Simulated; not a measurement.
The radon ion Rn26+, 60 electrons, occupied as [Xe] 4f4 6s2 (not the ground configuration). Method: Dirac Kohn-Sham, PBE, spin-unpolarised, spherical densities, point nucleus; open shells fill j = l - 1/2 first; computed with a radial shooting solver on a logarithmic mesh with Libxc functionals.

Spin-orbit splittings of the eigenvalues, e(l+1/2) - e(l-1/2), with zeta = 2 splitting/(2l+1) and mean radii in bohr:

shell  occ.  splitting (eV)  zeta (eV)  <r> j=l-1/2  <r> j=l+1/2
2p        6            2748       1832      0.05105      0.06049
3p        6           625.2      416.8       0.1529       0.1698
3d       10           130.6      52.24       0.1471       0.1521
4p        6           175.4      116.9       0.3416       0.3714
4d       10           34.64      13.86       0.3646       0.3732
4f        4           9.527      2.722       0.3504       0.3542
5p        6           57.31      38.20       0.6632       0.7088
5d        0           11.15      4.458       0.7343       0.7469
6p        0           24.81      16.54        1.117        1.177

Time and hardware: the calculation behind this needed 0.27 s of wall time on one thread (processor not recorded).
